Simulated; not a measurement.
Reactions of CH5AsSe (`C[Se][AsH2]`).

Isolated molecules relaxed with PBE0-D4/def2-TZVP; ΔE leaves out vibrations. CCSD(T)/CBS is the MP2 limit (def2-TZVPP, def2-QZVPP) plus CCSD(T) − MP2 in def2-TZVPP, frozen cores. Functionals use def2-TZVPP. def2 core potentials past Kr. For As, Se, Sn outer-core shells are correlated without core-valence functions, which leaves a few kJ/mol of doubt a bond. Scalar relativity is left out up to krypton. Each species was taken in one conformer, which may not be the lowest.

```
                                                                   reaction  ωB97M-V (kJ/mol)  CCSD/CBS(def2) (kJ/mol)  B2PLYP (kJ/mol)
                `C[Se][AsH2]` + `C[O][SnH3]` → `C[O][SnH2][Se]C` + `[AsH3]`               -49                      -57              -47
                            `C[Se][AsH2]` + `OCF` → `C[Se]C(O)F` + `[AsH3]`                75                       81               82
                            `C[Se][AsH2]` + `CC=S` → `C[Se]CC=S` + `[AsH3]`                64                       64               65
`C[Se][AsH2]` + `F[B]([AlH2])[SiH3]` → `F[B]([SiH3])[AlH][AsH2]` + `C[SeH]`               -33                      -35              -32
```

(1) Give the CCSD(T)/CBS values in the same order. (Estimate.)

Largest T1 diagnostic: 0.016, for `CC=S`.

## Answers

(1) Computed: -58, 79, 60, -36 kJ/mol.

Wall times of runs on species here (4 to 13 atoms): PBE0-D4/def2-TZVPP single point (11 runs), 0.35 to 6.5 s each on 2 to 4 threads, plus one NVIDIA H100 GPU for one of the runs; CCSD(T)/def2-QZVPP single point, 2.5 min on 2 threads. They ran on various AMD EPYC, Arm Neoverse and Intel Xeon processors (where recorded). Some hosts and some GPUs were shared, and the program was a development build.
